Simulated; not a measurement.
`c1ccc(-c2ccc(-c3cccnc3)nc2)nc1` with charge +1. Total charge 1; doublet. Geometry PBE-D4/def2-SVP, that of the neutral singlet; atoms count from 1.

```xyz
29

C    -1.618   -3.586   -3.885
C    -1.871   -3.971   -2.561
C    -1.492   -3.117   -1.519
C    -0.863   -1.888   -1.829
C    -0.431   -0.930   -0.780
C    -0.606   -1.148    0.602
C    -0.168   -0.192    1.519
C     0.447    0.991    1.048
C     0.941    2.056    1.957
C     1.544    3.214    1.420
C     2.005    4.210    2.284
C     1.852    4.023    3.669
N     1.281    2.932    4.204
C     0.844    1.982    3.367
N     0.616    1.205   -0.276
C     0.196    0.286   -1.146
N    -0.622   -1.525   -3.109
C    -0.989   -2.347   -4.096
H    -1.899   -4.226   -4.734
H    -2.362   -4.931   -2.338
H    -1.685   -3.407   -0.477
H    -1.084   -2.066    0.975
H    -0.307   -0.368    2.595
H     1.632    3.293    0.327
H     2.478    5.124    1.893
H     2.202    4.793    4.380
H     0.381    1.104    3.851
H     0.349    0.492   -2.218
H    -0.768   -2.004   -5.124
```

Single mean-field runs in def2-TZVP are fitted with def2-universal-jkfit.

Question: Estimate the Mulliken populations from the PBE0/def2-TZVP orbitals of the program.

Answer: 
| atom | charge (e) | spin (α − β) |
| --- | --- | --- |
| C1 | -0.05 | 0.18 |
| C2 | -0.11 | -0.08 |
| C3 | -0.18 | 0.14 |
| C4 | 0.25 | 0.00 |
| C5 | 0.16 | 0.21 |
| C6 | -0.15 | -0.06 |
| C7 | -0.18 | 0.10 |
| C8 | 0.37 | 0.12 |
| C9 | 0.02 | 0.08 |
| C10 | -0.18 | 0.04 |
| C11 | -0.07 | -0.03 |
| C12 | 0.01 | 0.17 |
| N13 | -0.17 | -0.05 |
| C14 | -0.03 | 0.13 |
| N15 | -0.19 | -0.01 |
| C16 | -0.09 | 0.08 |
| N17 | -0.22 | 0.05 |
| C18 | -0.06 | -0.02 |
| H19 | 0.18 | -0.01 |
| H20 | 0.17 | 0.00 |
| H21 | 0.15 | -0.01 |
| H22 | 0.15 | 0.00 |
| H23 | 0.15 | 0.00 |
| H24 | 0.19 | 0.00 |
| H25 | 0.17 | 0.00 |
| H26 | 0.18 | -0.01 |
| H27 | 0.15 | -0.01 |
| H28 | 0.19 | 0.00 |
| H29 | 0.17 | 0.00 |
Mulliken values depend strongly on the basis.

Question: Where does the spin sit?

Answer: Summed by element: C 1.05, N -0.01, H -0.03, of 1 unpaired in all. Largest on single atoms: C5 0.21, C1 0.18, C12 0.17.

Question: And the Mayer bond orders between heavy atoms (over 0.3)?

Answer: C1–C2 1.42 (1.40 Å); C1–C18 1.32 (1.41 Å); C2–C3 1.48 (1.40 Å); C3–C4 1.34 (1.41 Å); C4–C5 1.08 (1.48 Å); C4–N17 1.31 (1.35 Å); C5–C6 1.25 (1.41 Å); C5–C16 1.23 (1.42 Å); C6–C7 1.54 (1.40 Å); C7–C8 1.24 (1.41 Å); C8–C9 1.07 (1.48 Å); C8–N15 1.27 (1.35 Å); C9–C10 1.31 (1.41 Å); C9–C14 1.25 (1.41 Å); C10–C11 1.52 (1.40 Å); C11–C12 1.32 (1.41 Å); C12–N13 1.42 (1.34 Å); N13–C14 1.56 (1.34 Å); N15–C16 1.63 (1.33 Å); N17–C18 1.57 (1.34 Å).
